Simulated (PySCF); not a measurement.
Species: RuCp(CO)2(SH), C7H6O2RuS (singlet state).
Bonds: Ru1–C2, Ru1–C3, Ru1–C4, Ru1–C5, Ru1–C6, Ru1–C12, Ru1–C14, Ru1–S16, C2–C3, C2–C6, C3–C4, C4–C5, C5–C6, C12–O13, C14–O15. Hydrogens: H7 on C2; H8 on C3; H9 on C4; H10 on C5; H11 on C6; H17 on S16.

The closed-shell ground state was solved at several levels (PySCF, density fitting, gas phase). Geometry: PBE0-D3(BJ)/def2-SVP; no solvent, vibrations or thermal averaging. Atoms past krypton carry effective core potentials; spin–orbit coupling is left out.

| level | basis functions | HOMO (eV) | LUMO (eV) | gap (eV) | dipole (D) |
| --- | --- | --- | --- | --- | --- |
| B3LYP/pcSseg-1 (def2-TZVP on Ru) | 247 | -5.65 | -1.47 | 4.18 | 4.97 |
| PBE0/pcSseg-1 (def2-TZVP on Ru) | 247 | -5.89 | -1.26 | 4.63 | 5.02 |

(1) Estimate the row for PBE0/def2-SVPD, a basis of 295 functions; the other rows only guide the guess.

(2) How far do the dipole and the HOMO energy spread over the levels?

Answers

(1) HOMO -5.96 eV, LUMO -1.34 eV, gap 4.62 eV, dipole 5.13 D.

(2) The dipole runs from 4.97 to 5.13 D (mean 5.04 D) and the HOMO from -5.96 to -5.65 eV.

Wall-clock times with 17 atoms in the input: B3LYP/pcSseg-1 Ru:def2-TZVP NMR shielding, 52 s; PBE0/pcSseg-1 Ru:def2-TZVP NMR shielding, 69 s; TDDFT PBE0/def2-SVPD, 1.7 min. They ran on one thread of AMD EPYC 7R43. Each time covers all that its run computed. The hosts were shared, so the times are rough.
